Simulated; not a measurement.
## Match the barriers

Saddle point of C2H7BO2, closed shell (C₂H₇BO₂ ([CH3][O][B]([CH3])[OH]) → C₂H₅BO ([CH3][B]1[CH2][O]1) + H₂O (still joined by a long B–O bond); bonds formed: B1–C4, O2–H5; bonds broken: C4–H5; bonds weakened to dative contacts: B1–O2), PBE0-D4/def2-TZVP structure:

B1  (-0.020, -0.177, -0.235)
O2  (1.481, 0.178, -0.671)
O3  (-0.166, -1.447, 0.309)
C4  (0.216, -0.516, 1.358)
H5  (1.218, 0.254, 0.485)
C6  (-1.093, 0.708, -0.945)
H7  (1.960, -0.648, -0.813)
H8  (1.094, -0.871, 1.902)
H9  (-0.596, -0.235, 2.026)
H10  (-1.208, 0.379, -1.984)
H11  (-2.068, 0.612, -0.462)
H12  (-0.818, 1.764, -0.970)
(Å)

Basis: def2-TZVPP, with def2-QZVPP for the basis limit; cores frozen in the correlated methods. Extrapolation: Hartree–Fock as exp(−7.88 √X), correlation as X^−2.97. Four methods, as single points on the PBE0-D4 structures, gave these electronic barriers from the start structure: 74.91, 80.16, 82.23, 105.60 kcal/mol.

Q: The methods were, in alphabetical order, HF, MP2, PBE-D4, PBE0-D4. Which gave which? (A judgement: the text doesn't fix the answer.)

A: By the calculation: PBE-D4 74.91; PBE0-D4 80.16; MP2 82.23; HF 105.60 kcal/mol. For comparison, CCSD(T) at an estimated basis limit (MP2 extrapolated from triple and quadruple zeta, plus CCSD(T) − MP2 in triple zeta) gives 85.51 kcal/mol.

T1 diagnostic: at most 0.012.

Labels in which every atom is bracketed show which atoms are joined, not bond orders.

For scale, one of the runs: CCSD(T)/def2-TZVPP, 253 basis functions, launched by `dft run in.yaml --threads 4 --pin off --events-out ev --progress --plain --max-ram 9574MiB`. Hardware: 4 CPU threads of an Arm Neoverse V2, shared host. Wall time 2.5 min; peak host memory 6 GiB.
